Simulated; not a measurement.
Input (RI-MP2/def2-QZVPPD):
A basis named .json is the Basis Set Exchange file of that set.

Input:
```yaml
crystal:
  periodic: [false, false, false]
  atoms:
    - {symbol: Ge, position_ang: [-0.00000000, -0.00000000, -1.54512964]}
    - {symbol: Te, position_ang: [0.00000000, 0.00000000, 0.95084901]}
basis:
  gaussian:
    orbitals: def2-QZVPPD.json
    fitting: {mean_field: def2-universal-jkfit, correlation: def2-QZVPPD-RIFIT.json}
total_charge: -1
magnetization: {spin_polarized: true, initial_magnetization: 1}
correlation: {method: mp2, electrons: outside_noble_gas}
```

Output:

```
Functional definition: HF
integrals: 0.18 GiB planned
484 factors; integrals over basis functions are off by at most 1.1e0 eV
606 factors; integrals over basis functions are off by at most 7.3e0 eV
mean field: 0.66 GiB planned
mean field evaluation 1: about -63741.0449 eV, gradient 1.0e1 eV
mean field evaluation 2: about -63741.6544 eV, gradient 9.1e0 eV
mean field evaluation 4: about -63741.9762 eV, gradient 9.7e-1 eV
mean field evaluation 8: about -63742.0178 eV, gradient 2.7e-3 eV
mean field evaluation 16: about -63742.0178 eV, gradient 1.8e-6 eV
mean field evaluation 32: about -63742.0174 eV, gradient 7.3e-2 eV
mean field evaluation 64: about -63742.0093 eV, gradient 4.2e-1 eV
mean field -63742.01779328 eV, -2342.4759480115 hartree, gradient 2.2e-6 eV, S^2 0.786355; 10 other end points of the search recorded, 0 dependent functions left out
23 core orbitals not correlated
reference -63742.01779328 eV, -2342.4759480115 hartree; 6, 5 occupied and 157, 158 virtual orbitals, 606 factors
second order -6.39106012 eV of doubles, -0.00000000 eV of singles
Total energy: -63748.40885340 eV, -2342.7108151389 hartree
```
